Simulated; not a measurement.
Reaction (redistribution): `C[Se]B(F)Cl` + `BCCl` → `B[Se]C` + `FB(Cl)CCl`

Gas-phase electronic energies from the program, PBE0-D4/def2-TZVP geometries. CBS: MP2 limit from def2 TZ/QZ plus the TZ coupled-cluster correction, frozen cores. Functionals use def2-TZVPP. B3LYP here is the variant with VWN-RPA as its local correlation; programs differ in this. For Se outer-core shells are correlated without core-valence functions, which leaves a few kJ/mol of doubt a bond. Scalar relativity is left out up to krypton. Each species was taken in one conformer, which may not be the lowest.

Task: Is it downhill or uphill in electronic energy at CCSD(T)/CBS, and by how much? (An estimate is asked.)

Result: Computed: Downhill: ΔE = -0.35 eV.

Task: What do these levels give: LDA (SPW92), BLYP-D4, r2SCAN-D4, B97M-V, B3LYP-D4, B2PLYP, CAM-B3LYP, HF/def2-TZVPP, SCS-MP2/def2-TZVPP, CCSD(T)/def2-TZVPP, HF/CBS(def2), CCSD/CBS(def2)? (An estimate is asked.)

Result: The calculation gave: LDA (SPW92) -0.37, BLYP-D4 -0.34, r2SCAN-D4 -0.34, B97M-V -0.34, B3LYP-D4 -0.33, B2PLYP -0.35, CAM-B3LYP -0.33, HF/def2-TZVPP -0.29, SCS-MP2/def2-TZVPP -0.34, CCSD(T)/def2-TZVPP -0.38, HF/CBS(def2) -0.28, CCSD/CBS(def2) -0.33 eV.

Largest T1 diagnostic among the species: 0.013.

In def2-TZVPP, CCSD(T) changes the Hartree–Fock value by −0.09 eV (the triples alone add −0.02 eV) and MP2 changes it by −0.06 eV. From BLYP to BHLYP (50 % exact exchange), in def2-TZVPP and without D4, ΔE moves by +0.04 eV.

Wall times of runs on species here (7 to 8 atoms): BLYP-D4/def2-TZVPP single point (4 runs), 1.1 to 3.1 s each; B3LYP-D4/def2-TZVPP single point (4 runs), 2.4 to 8 s each; PBE0-D4/def2-TZVP relaxation (4 runs), 13 to 51 s each; PBE0-D4/def2-TZVP vibrational analysis (4 runs), 53 s to 3.3 min each. They ran on 2 to 4 threads of Arm Neoverse V1 or Intel Xeon Platinum 8581C (where recorded). Some hosts were shared, and the program was a development build.
